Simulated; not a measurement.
The structure below was handed to an optimiser as a first guess. MoO2, multiplicity 3; pre-relaxed with r2SCANh/def2-TZVP with def2 ECPs. The geometry shown is the pre-relaxed one.

```xyz
3

Mo     0.0028     0.0351    -0.6133
O      1.4118     0.0055     0.3144
O     -1.4145    -0.0406     0.2989
```
Charge 0, spin multiplicity 3.

Calculation: frozen-core MP2/def2-TZVP with def2 ECPs, unrestricted.

The run did not converge; its last values are not results. Cause: geometry relaxation did not converge after 150 steps: max|allowed force component| = 3.18e1 eV/Å (threshold 4.0e-3). The optimiser was caught in a cycle, returning again and again to the same geometries and energies, so more steps would not have helped.

It made 150 energy evaluations.
